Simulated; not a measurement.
**Molecular dynamics of BClF$_{2}$H$_{2}$S**

The input (input.yaml):

```yaml
crystal:
  periodic: [false, false, false]
  atoms:
    - { symbol: B, position_ang: [-0.011544, -0.299262, -0.052014] }
    - { symbol: F, position_ang: [-0.235786, -0.033951, 1.469225] }
    - { symbol: F, position_ang: [1.170304, 0.192016, -0.371169] }
    - { symbol: Cl, position_ang: [-1.444473, 0.228845, -0.982021] }
    - { symbol: S, position_ang: [0.104681, -2.272819, 0.340066] }
    - { symbol: H, position_ang: [-1.179242, -2.585712, 0.147832] }
    - { symbol: H, position_ang: [-0.13594, -1.171617, 1.539582] }
basis:
  gaussian: { orbitals: def2-SVP }
hamiltonian:
  xc: hf
md:
  timestep: 0.5
  n_steps: 200
  ensemble: nve
  temperature: 300.0
  initial_velocities: maxwell_boltzmann
  seed: 2738
```

Launched with:

```bash
$ dft run input.yaml --threads 1 --pin off --max-ram 2048MiB --backend cpu --events-out ev --progress --plain --runs-dir out
```

It starts at the highest image of a converged band. Of that band: Neighbouring images differ by up to 1.4 eV, so the band resolves the path poorly. A vibrational analysis at the climbing image gives one clearly imaginary mode, 1607i cm⁻¹: a first-order saddle point.

Output, in part (one step line in 4, the closing report, with atoms numbered from 0):

```
md step     0: t =     0.00 fs  T =   300.0 K  F+E_penalty+E_count = -29426.28697766 eV  E_kin = 0.193890 eV  conserved = -29426.09308766 eV  (35 SCF iters)
md step     4: t =     2.00 fs  T =   267.1 K  F+E_penalty+E_count = -29426.26554508 eV  E_kin = 0.172618 eV  conserved = -29426.09292705 eV  (37 SCF iters)
md step     8: t =     4.00 fs  T =   216.5 K  F+E_penalty+E_count = -29426.23273195 eV  E_kin = 0.139908 eV  conserved = -29426.09282398 eV  (37 SCF iters)
md step    12: t =     6.00 fs  T =   189.8 K  F+E_penalty+E_count = -29426.21545409 eV  E_kin = 0.122674 eV  conserved = -29426.09278051 eV  (37 SCF iters)
md step    16: t =     8.00 fs  T =   212.6 K  F+E_penalty+E_count = -29426.23000413 eV  E_kin = 0.137373 eV  conserved = -29426.09263154 eV  (38 SCF iters)
md step    20: t =    10.00 fs  T =   326.3 K  F+E_penalty+E_count = -29426.30386997 eV  E_kin = 0.210911 eV  conserved = -29426.09295907 eV  (37 SCF iters)
md step    24: t =    12.00 fs  T =   438.0 K  F+E_penalty+E_count = -29426.37621268 eV  E_kin = 0.283049 eV  conserved = -29426.09316378 eV  (38 SCF iters)
md step    28: t =    14.00 fs  T =   523.3 K  F+E_penalty+E_count = -29426.43123585 eV  E_kin = 0.338201 eV  conserved = -29426.09303475 eV  (37 SCF iters)
md step    32: t =    16.00 fs  T =   586.2 K  F+E_penalty+E_count = -29426.47203217 eV  E_kin = 0.378834 eV  conserved = -29426.09319841 eV  (38 SCF iters)
md step    36: t =    18.00 fs  T =   626.6 K  F+E_penalty+E_count = -29426.49770600 eV  E_kin = 0.404972 eV  conserved = -29426.09273369 eV  (38 SCF iters)
md step    40: t =    20.00 fs  T =   733.6 K  F+E_penalty+E_count = -29426.56761313 eV  E_kin = 0.474147 eV  conserved = -29426.09346611 eV  (37 SCF iters)
md step    44: t =    22.00 fs  T =   815.2 K  F+E_penalty+E_count = -29426.61958277 eV  E_kin = 0.526864 eV  conserved = -29426.09271828 eV  (37 SCF iters)
md step    48: t =    24.00 fs  T =   954.8 K  F+E_penalty+E_count = -29426.71041265 eV  E_kin = 0.617114 eV  conserved = -29426.09329850 eV  (37 SCF iters)
md step    52: t =    26.00 fs  T =  1055.1 K  F+E_penalty+E_count = -29426.77467345 eV  E_kin = 0.681915 eV  conserved = -29426.09275861 eV  (37 SCF iters)
md step    56: t =    28.00 fs  T =  1203.8 K  F+E_penalty+E_count = -29426.87146710 eV  E_kin = 0.778018 eV  conserved = -29426.09344923 eV  (36 SCF iters)
md step    60: t =    30.00 fs  T =  1313.0 K  F+E_penalty+E_count = -29426.94181311 eV  E_kin = 0.848579 eV  conserved = -29426.09323407 eV  (37 SCF iters)
md step    64: t =    32.00 fs  T =  1411.4 K  F+E_penalty+E_count = -29427.00503685 eV  E_kin = 0.912165 eV  conserved = -29426.09287165 eV  (37 SCF iters)
md step    68: t =    34.00 fs  T =  1540.1 K  F+E_penalty+E_count = -29427.08866810 eV  E_kin = 0.995390 eV  conserved = -29426.09327806 eV  (36 SCF iters)
md step    72: t =    36.00 fs  T =  1623.1 K  F+E_penalty+E_count = -29427.14184364 eV  E_kin = 1.049041 eV  conserved = -29426.09280230 eV  (37 SCF iters)
md step    76: t =    38.00 fs  T =  1743.5 K  F+E_penalty+E_count = -29427.22052725 eV  E_kin = 1.126832 eV  conserved = -29426.09369509 eV  (37 SCF iters)
md step    80: t =    40.00 fs  T =  1797.8 K  F+E_penalty+E_count = -29427.25455427 eV  E_kin = 1.161914 eV  conserved = -29426.09264075 eV  (37 SCF iters)
md step    84: t =    42.00 fs  T =  1907.8 K  F+E_penalty+E_count = -29427.32669180 eV  E_kin = 1.232987 eV  conserved = -29426.09370485 eV  (37 SCF iters)
md step    88: t =    44.00 fs  T =  1924.2 K  F+E_penalty+E_count = -29427.33596700 eV  E_kin = 1.243604 eV  conserved = -29426.09236337 eV  (37 SCF iters)
md step    92: t =    46.00 fs  T =  2018.3 K  F+E_penalty+E_count = -29427.39826994 eV  E_kin = 1.304411 eV  conserved = -29426.09385867 eV  (37 SCF iters)
md step    96: t =    48.00 fs  T =  1981.6 K  F+E_penalty+E_count = -29427.37326401 eV  E_kin = 1.280709 eV  conserved = -29426.09255456 eV  (38 SCF iters)
md step   100: t =    50.00 fs  T =  2018.9 K  F+E_penalty+E_count = -29427.39853855 eV  E_kin = 1.304830 eV  conserved = -29426.09370844 eV  (38 SCF iters)
md step   104: t =    52.00 fs  T =  1993.2 K  F+E_penalty+E_count = -29427.38093281 eV  E_kin = 1.288213 eV  conserved = -29426.09271973 eV  (38 SCF iters)
md step   108: t =    54.00 fs  T =  2020.4 K  F+E_penalty+E_count = -29427.39897882 eV  E_kin = 1.305788 eV  conserved = -29426.09319100 eV  (38 SCF iters)
md step   112: t =    56.00 fs  T =  2035.0 K  F+E_penalty+E_count = -29427.40809516 eV  E_kin = 1.315191 eV  conserved = -29426.09290378 eV  (38 SCF iters)
md step   116: t =    58.00 fs  T =  2065.3 K  F+E_penalty+E_count = -29427.42814254 eV  E_kin = 1.334803 eV  conserved = -29426.09333956 eV  (38 SCF iters)
md step   120: t =    60.00 fs  T =  2049.8 K  F+E_penalty+E_count = -29427.41822330 eV  E_kin = 1.324775 eV  conserved = -29426.09344812 eV  (38 SCF iters)
md step   124: t =    62.00 fs  T =  1993.9 K  F+E_penalty+E_count = -29427.38139320 eV  E_kin = 1.288660 eV  conserved = -29426.09273353 eV  (38 SCF iters)
md step   128: t =    64.00 fs  T =  1984.3 K  F+E_penalty+E_count = -29427.37593161 eV  E_kin = 1.282480 eV  conserved = -29426.09345178 eV  (39 SCF iters)
md step   132: t =    66.00 fs  T =  1916.6 K  F+E_penalty+E_count = -29427.33105884 eV  E_kin = 1.238675 eV  conserved = -29426.09238405 eV  (28 SCF iters)
md step   136: t =    68.00 fs  T =  1952.4 K  F+E_penalty+E_count = -29427.35559794 eV  E_kin = 1.261810 eV  conserved = -29426.09378766 eV  (38 SCF iters)
md step   140: t =    70.00 fs  T =  1903.7 K  F+E_penalty+E_count = -29427.32286932 eV  E_kin = 1.230329 eV  conserved = -29426.09254031 eV  (29 SCF iters)
md step   144: t =    72.00 fs  T =  1929.6 K  F+E_penalty+E_count = -29427.34087159 eV  E_kin = 1.247123 eV  conserved = -29426.09374880 eV  (38 SCF iters)
md step   148: t =    74.00 fs  T =  1873.6 K  F+E_penalty+E_count = -29427.30335361 eV  E_kin = 1.210904 eV  conserved = -29426.09244921 eV  (29 SCF iters)
md step   152: t =    76.00 fs  T =  1888.6 K  F+E_penalty+E_count = -29427.31408183 eV  E_kin = 1.220577 eV  conserved = -29426.09350487 eV  (29 SCF iters)
md step   156: t =    78.00 fs  T =  1840.0 K  F+E_penalty+E_count = -29427.28174360 eV  E_kin = 1.189178 eV  conserved = -29426.09256556 eV  (28 SCF iters)
md step   160: t =    80.00 fs  T =  1879.6 K  F+E_penalty+E_count = -29427.30831918 eV  E_kin = 1.214803 eV  conserved = -29426.09351636 eV  (28 SCF iters)
md step   164: t =    82.00 fs  T =  1880.8 K  F+E_penalty+E_count = -29427.30866532 eV  E_kin = 1.215534 eV  conserved = -29426.09313102 eV  (29 SCF iters)
md step   168: t =    84.00 fs  T =  1884.7 K  F+E_penalty+E_count = -29427.31099906 eV  E_kin = 1.218109 eV  conserved = -29426.09288968 eV  (28 SCF iters)
md step   172: t =    86.00 fs  T =  1908.0 K  F+E_penalty+E_count = -29427.32640168 eV  E_kin = 1.233116 eV  conserved = -29426.09328586 eV  (28 SCF iters)
md step   176: t =    88.00 fs  T =  1880.0 K  F+E_penalty+E_count = -29427.30777834 eV  E_kin = 1.215054 eV  conserved = -29426.09272444 eV  (40 SCF iters)
md step   180: t =    90.00 fs  T =  1899.4 K  F+E_penalty+E_count = -29427.32130030 eV  E_kin = 1.227605 eV  conserved = -29426.09369549 eV  (28 SCF iters)
md step   184: t =    92.00 fs  T =  1858.4 K  F+E_penalty+E_count = -29427.29365689 eV  E_kin = 1.201086 eV  conserved = -29426.09257063 eV  (29 SCF iters)
md step   188: t =    94.00 fs  T =  1886.9 K  F+E_penalty+E_count = -29427.31323674 eV  E_kin = 1.219525 eV  conserved = -29426.09371206 eV  (28 SCF iters)
md step   192: t =    96.00 fs  T =  1832.9 K  F+E_penalty+E_count = -29427.27685847 eV  E_kin = 1.184584 eV  conserved = -29426.09227488 eV  (28 SCF iters)
md step   196: t =    98.00 fs  T =  1881.0 K  F+E_penalty+E_count = -29427.30940103 eV  E_kin = 1.215684 eV  conserved = -29426.09371719 eV  (38 SCF iters)
md step   200: t =   100.00 fs  T =  1836.5 K  F+E_penalty+E_count = -29427.27945658 eV  E_kin = 1.186946 eV  conserved = -29426.09251042 eV  (40 SCF iters)
Total energy: -29427.27945658 eV, -1081.4325735028 hartree
Atom 0 at     0.113354    -0.839247    -0.747673 Å, force     0.201864     1.484034     0.808778 eV/Å
Atom 1 at    -0.613780     1.293243     3.230127 Å, force     0.940259    -1.417346     0.856965 eV/Å
Atom 2 at     1.222716    -0.118736    -0.644823 Å, force    -0.554467    -0.675682    -0.468653 eV/Å
Atom 3 at    -1.378604     0.057941    -1.081389 Å, force     0.222422    -0.294614    -0.192801 eV/Å
Atom 4 at     0.182056    -2.553029    -0.251993 Å, force    -0.435167    -0.663625     0.026398 eV/Å
Atom 5 at    -1.145894    -2.811950    -0.217468 Å, force     0.558169     0.166368    -0.159826 eV/Å
Atom 6 at    -0.149761     0.610720     3.659589 Å, force    -0.933080     1.400864    -0.870862 eV/Å
Dipole moment:    -0.034034    -0.536146     0.178499 e Å
```

The run went to its last step. The conserved energy stayed within 0.12 meV per atom of its start (net change 0.083 meV per atom), so the integration is sound. The kinetic energy rose, since the run started high on the potential surface and went downhill. It ends in pieces (BClFHS + FH), so much of that is their flight and rotation, not heat. A run of 0.1 ps of so small a system gives no equilibrium averages. The orbitals stay closed-shell, which can raise the energy where a bond breaks towards radicals; this wasn't checked here.

Between its relaxed ends the band would form B1–S5, F2–H7 and break B1–F2, S5–H7. These pairs go: B1–S5 2.02 → 1.79 Å, F2–H7 1.14 → 0.93 Å, B1–F2 1.56 → 4.57 Å, S5–H7 1.65 → 5.04 Å. In the last frame they stand as after the step (other bonds may differ from the relaxed reactants and products). It ends as BClFHS + FH. Pairs count as bonded within 1.25 times the sum of covalent radii (0.12 Å more for H–H).

Last frame:

```xyz
7
Properties=species:S:1:pos:R:3
B 0.113 -0.839 -0.748
F -0.614 1.293 3.230
F 1.223 -0.119 -0.645
Cl -1.379 0.058 -1.081
S 0.182 -2.553 -0.252
H -1.146 -2.812 -0.217
H -0.150 0.611 3.660
```

Time of the run: 5.1 min on 1 thread of Arm Neoverse V1 (shared host), peak memory 0.16 GiB.
